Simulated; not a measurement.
Results of a calculation; reference values are marked as such.
The tantalum ion Ta2+, 71 electrons, occupied as [Kr] 4d10 4f14 5s1 5p6 5d3 6p1 (not the ground configuration).

Code: a radial shooting solver on a logarithmic mesh with Libxc functionals. Model: scalar-relativistic Kohn-Sham, XLYP, spin-polarised, spherical densities, finite nucleus; open shells are filled with parallel spins first (spin-orbit coupling, left out, can overturn this in heavy ions); Fermi nuclear charge, rms radius 5.3507 fm.

Energy parts (Ry):
part                       energy
total                 -31200.9844
kinetic                34270.4496
electron-nucleus      -76922.0768
Hartree                12083.0291
exchange-correlation    -632.3863

Orbitals (lengths in bohr, moments of r in powers of bohr; <r^-3> diverges for s and p1/2):
orbital,occ.,eigenvalue (Ry),<r^4>,<r^-3>,<r>
1s up,1,-4952.565,6.205e-07,-,0.01866
1s down,1,-4952.554,6.205e-07,-,0.01866
2s up,1,-852.4338,0.00009383,-,0.07896
2s down,1,-852.4157,0.00009383,-,0.07896
2p up,3,-747.4315,0.00007323,18750,0.07056
2p down,3,-747.4153,0.00007322,18750,0.07056
3s up,1,-196.6162,0.003464,-,0.2048
3s down,1,-196.6065,0.003463,-,0.2048
3p up,3,-165.3737,0.003712,4159,0.2049
3p down,3,-165.3632,0.003712,4159,0.2048
3d up,5,-128.8670,0.002874,537.6,0.1856
3d down,5,-128.8528,0.002874,537.6,0.1856
4s up,1,-41.48613,0.08208,-,0.4588
4s down,1,-41.46329,0.08199,-,0.4588
4p up,3,-31.23604,0.1095,959.7,0.4878
4p down,3,-31.21238,0.1092,959.8,0.4876
4d up,5,-18.10375,0.1634,105.6,0.5232
4d down,5,-18.07357,0.1621,105.8,0.5227
4f up,7,-3.58532,0.6320,17.32,0.6356
4f down,7,-3.52807,0.5964,17.53,0.6292
5s up,1,-7.11485,2.614,-,1.091
5s down,0,-6.93746,2.589,-,1.087
5p up,3,-4.59724,5.010,138.7,1.267
5p down,3,-4.40250,5.051,140.1,1.266
5d up,3,-1.74939,25.59,8.001,1.824
5d down,0,-1.57287,28.75,7.632,1.868
6s up,0,-1.59197,99.63,-,2.724
6s down,0,-1.48422,103.5,-,2.753
6p up,1,-1.09373,232.0,18.57,3.353
6d up,0,-0.56202,1260,1.172,5.110

The highest occupied level is 6p up at -14.881 eV. The configuration is held as typed, so some empty levels lie below it. The spin density at the nucleus is 759.5 e/bohr^3 (1s 2.1, 2s -0.2, 3s 0.7, 4s 1.1, 5s 755.7). Summed over all electrons, <r^2> = 49.60 bohr^2, which gives a Langevin (diamagnetic) susceptibility term of -39.3 x 10^-6 cm^3/mol. The density falls to 0.001 e/bohr^3 at r = 4.32 bohr. The electron density at the nucleus is 1.395e+06 e/bohr^3 (large components only). Spin moment in Bohr magnetons: 5.

Run time: the run behind this took 0.37 s of wall time on one thread (processor not recorded).
